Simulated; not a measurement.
`C[N](C)[In]([Cl])[Cl]` → `[CH2][N](C)[In]([Cl])[Cl]`• + H• at 700 K and 1 bar (homolysis of the C–H bond).

Calculated with an electronic-structure code (gas phase, PBE0-D4/def2-TZVP geometries, no zero-point term in ΔE). CCSD(T)/CBS is the MP2 limit (def2-TZVPP, def2-QZVPP) plus CCSD(T) − MP2 in def2-TZVPP, frozen cores. This one scheme is used for every species, atoms too. No spin–orbit coupling; open shells (•) take unrestricted orbitals. Elements past krypton have def2 core potentials. For In outer-core shells are correlated without core-valence functions, so the limit isn't a true one: a few kJ/mol of doubt a bond, and 10 to 20 or more in all where bonds break to atoms. One conformer a species, not always the lowest.

```
                     species  CCSD(T)/CBS energy (Eh)  H − E (kJ/mol)  S (J/(mol·K))
     `C[N](C)[In]([Cl])[Cl]`              -1243.88764           312.7          558.0
`[CH2][N](C)[In]([Cl])[Cl]`•              -1243.26860           279.9          555.2
                          H•                 -0.50000            14.6          132.5
```

H − E and S are ideal-gas, rigid-rotor, harmonic terms from PBE0-D4/def2-TZVP, for one conformer and one mirror image of each species, with the whole ground term of open shells counted as degenerate. 1 Eh = 2625.50 kJ/mol, R = 8.31446 J/(mol·K).

Q: By hand: ΔE, ΔH, ΔS and ΔG.

A: ΔE = (-1243.26860) + (-0.50000) − (-1243.88764) = 0.11904 Eh = 312.5 kJ/mol. Δ(H − E) = 279.9 + 14.6 − 312.7 = -18.2, so ΔH = 294.3 kJ/mol. ΔS = 555.2 + 132.5 − 558.0 = 129.7 J/(mol·K). ΔG = 294.3 − 700 × (129.7)/1000 = 203.5 kJ/mol.

Q: By hand: the equilibrium constant, and the temperature at which ΔG would vanish if ΔH and ΔS stayed fixed.

A: log₁₀ K = −ΔG/(RT ln 10) = -15.2. ΔG = 0 at ΔH/ΔS = 2269 K.

The number of gas molecules changes by +1, which sets the sign of ΔS. A doubt of 5 kJ/mol in ΔE shifts log₁₀ K by 0.4 here. Other conformers and mirror images would add mixing entropy, several J/(mol·K) or more a flexible species. Modes under 60 cm⁻¹, often nearly free rotors, make the harmonic entropy too high. These are equilibria of isolated gas molecules and say nothing of rates. Largest T1 diagnostic: 0.015 (customary marks: 0.02 for closed shells, 0.045 for open ones).

Wall times of runs on species here (11 to 12 atoms): PBE0-D4/def2-TZVPP single point (2 runs), 2.8 to 9 s each; MP2/def2-QZVPP single point (2 runs), 4.2 to 34 s each; PBE0-D4/def2-TZVP relaxation (2 runs), 25 to 49 s each; CCSD(T)/def2-TZVPP single point (2 runs), 6 to 94 s each; PBE0-D4/def2-TZVP vibrational analysis (2 runs), 1.7 to 2 min each. They ran on one NVIDIA H100 GPU, with 2 threads of AMD EPYC 7R13 (where recorded). Some hosts and some GPUs were shared, so the times are rough. The program was a development build.
